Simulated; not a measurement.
Reactions of C7H14, SMILES `C=C(C)CC(C)C`.

Gas-phase electronic energies from the program, PBE0-D4/def2-TZVP geometries. CCSD(T)/CBS is the MP2 limit (def2-TZVPP, def2-QZVPP) plus CCSD(T) − MP2 in def2-TZVPP, frozen cores. This one scheme is used for every species, atoms too. For atomizations the MP2-based limit and the directly extrapolated one differ by several kJ/mol either way, and by 10 to 25 for some Ge, Se and Sn compounds, so smaller differences from it don't rank the levels. Functionals use def2-TZVPP. Open shells (•) are unrestricted, without spin–orbit coupling. Spin–orbit coupling would lower the free atoms: a little for C. For Ge outer-core shells are correlated without core-valence functions, so the limit isn't a true one: a few kJ/mol of doubt a bond, and 10 to 20 or more in all where bonds break to atoms. Scalar relativity is left out up to krypton. One conformer a species, not always the lowest.

| reaction | CCSD(T)/CBS(def2) (kJ/mol) |
| --- | --- |
| `C=C(C)CC(C)C` + `O[Si]F` → `CO[Si]F` + `C=CCC(C)C` | 65 |
| `C=C(C)CC(C)C` + `CCS` → `CC(C)CCS` + `C=C(C)C` | -5 |
| `C=C(C)CC(C)C` + `[OH][GeH]([OH])[OH]` → `C[O][GeH]([OH])[OH]` + `C=C(C)CCC` | 60 |
| `C=C(C)CC(C)C` → `C=C(C)CCC` + `[CH2]` (triplet) | 438 |
| `C=C(C)CC(C)C` → `CCC1CCCC1` | ? |
| `C=C(C)CC(C)C` → `C=C(CC)C(C)C` | ? |
| `C=C(C)CC(C)C` → `CC/C=C(\C)CC` | 1 |
| `C=C(C)CC(C)C` → `C[C@@H]1CC[C@H](C)C1` | -61 |
| `C=C(C)CC(C)C` → `C1CCCCCC1` | ? |
| `C=C(C)CC(C)C` → 7 C• + 14 H• | 8538 |

(1) Fill in the missing values. (Best estimate.)

Largest T1 diagnostic: 0.015, for `O[Si]F`.

Answers

(1) The calculation gave: `C=C(C)CC(C)C` → `CCC1CCCC1`: -53.6 kJ/mol; `C=C(C)CC(C)C` → `C=C(CC)C(C)C`: +2.5 kJ/mol; `C=C(C)CC(C)C` → `C1CCCCCC1`: -47.9 kJ/mol.

Wall times of runs on species here (3 to 21 atoms): PBE0-D4/def2-TZVPP single point (16 runs), 0.5 to 7.5 s each on 2 to 4 threads, plus one NVIDIA H100 GPU for 9 of the runs; PBE0-D4/def2-TZVP vibrational analysis (7 runs), 1.9 s to 3.4 min each on 2 to 4 threads. They ran on various AMD EPYC, Arm Neoverse and Intel Xeon processors (where recorded). Some hosts and some GPUs were shared with other jobs. The program was a development build.
